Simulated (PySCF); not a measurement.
# Finite-field polarisability of Sn²⁺ (tin, charge +2)

[Kr] 4d10 5s2, closed-shell 1S. Calculation: PySCF 2.14, in aug-cc-pVQZ-DK3 (9s8p6d3f2g, 102 functions); the spin-free X2C one-electron Hamiltonian (Gaussian nucleus). Frozen: [Kr] 4d10. Energy changes in a uniform field (μhartree):

```csv
axis,F (au),HF,MP2,CCSD,CCSD(T)
x,0.0033,-97.043,-94.834,-93.091,-93.091
x,0.0066,-388.192,-379.361,-372.399,-372.399
```

(1) Derive α along x at CCSD(T) from the two fields.

(2) And the mean polarisability at each level?

Answers

(1) With ΔE = −αF²/2 − γF⁴/24, α = −(16 ΔE(F) − ΔE(2F))/(6F²) = 17.10 bohr³.

(2) HF 17.82, MP2 17.42, CCSD 17.10, CCSD(T) 17.10 bohr³.
